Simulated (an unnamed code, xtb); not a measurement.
# Ranking isomers of CH6GeOS

9 gas-phase structures of CH6GeOS, found in a search over its isomers (lower ones may exist). Each was relaxed with GFN2-xTB; where two conformers were screened, the lower at r2SCAN-D4/def2-SVP is listed:

A. `OC[S][GeH3]`, a singlet
B. `C[S][GeH2][OH]`, a singlet
C. `C[O][GeH2][SH]`, a singlet
D. `O[CH2][GeH2][SH]`, a singlet
E. `[OH][GeH2][CH2]S`, a singlet
F. a singlet given by its coordinates
G. a singlet given by its coordinates
H. `[CH3][Ge@H]([OH])[SH]`, a singlet
I. `SC[O][GeH3]`, a singlet

G (Å):

```xyz
10

C     0.1671    1.2010    0.7560
Ge    1.1068   -0.6144    0.5714
O     2.5430    0.1127   -0.2643
S    -0.1907   -0.7891   -2.0064
H    -1.0485    0.1463   -1.6236
H     0.7524    0.1028   -2.2684
H    -0.9214    1.1215    0.7627
H     0.4581    1.6320    1.7138
H     3.3128   -0.4353   -0.3937
H     0.4663    1.9050   -0.0186
```

Close contacts (Å): C1–Ge2 2.05, Ge2–O3 1.81, Ge2–S4 2.89, C1–H7 1.09, C1–H8 1.09, C1–H10 1.09, O3–H9 0.95, S4–H5 1.33, S4–H6 1.32.

F (Å):

```tsv
atom	x (Å)	y (Å)	z (Å)
C	-0.5103	0.2780	-0.1323
Ge	2.4753	1.2175	0.9009
O	0.4714	-0.0913	0.8202
S	1.2751	3.0977	1.4244
H	-0.7692	1.3368	-0.0464
H	-1.4055	-0.3348	-0.0087
H	-0.0798	0.0959	-1.1148
H	0.1187	0.0483	1.7070
H	2.4292	0.6728	2.4716
H	1.2291	2.9191	2.7326
```

Close contacts (Å): C1–O3 1.42, Ge2–O3 2.39, Ge2–S4 2.29, C1–H5 1.09, C1–H6 1.09, C1–H7 1.09, Ge2–H9 1.66, O3–H8 0.96, S4–H10 1.32.

Task: Which do you expect lowest at r2SCAN-D4/def2-SVP, and how would the others follow?

Result: Calculated order at r2SCAN-D4/def2-SVP: H (0.0), B (51.7), C (70.9), E (115.5), G (119.8), D (128.9), A (138.8), F (146.1), I (159.8) kJ/mol.

Energies above the lowest of each column, in kJ/mol; the last columns are at B3LYP-D3(BJ)/def2-SVP geometries and were run for some of them only (a dash: not run or not comparable):

```csv
structure,GFN2-xTB,HF/STO-3G,r2SCAN-D4/def2-SVP,B3LYP-D3(BJ)/def2-SVP,CCSD(T)/def2-SVP + ΔMP2/def2-TZVPP
H,0.0,0.0,0.0,0.0,0.0
B,24.7,25.4,51.7,53.8,60.6
C,31.8,23.9,70.9,69.1,–
E,116.9,95.6,115.5,–,–
G,33.1,246.5,119.8,–,–
D,115.6,72.2,128.9,–,–
A,97.3,67.5,138.8,–,–
F,32.2,272.9,146.1,–,–
I,110.6,97.0,159.8,–,–
```

Every level run on H puts it lowest or level with the lowest. Some further structures that were screened fall inside this span and aren't listed. Flexible structures stand in one conformer each, not always the lowest. Frequencies (B3LYP-D3(BJ)/def2-SVP) were run for B, H alone. ΔMP2 is the change of the MP2 energy from the smaller to the larger basis.

Over these structures GFN2-xTB departs from r2SCAN-D4/def2-SVP by 28.2 kJ/mol on average once a common shift is removed. The r2SCAN-D4/def2-SVP energy: about 2.3 s on a shared host (unnamed code, xtb 6.7.1).

Hardware for the timed runs behind this: 2 threads of Arm Neoverse V1. The machines were shared with other jobs. The unnamed code was a development build.
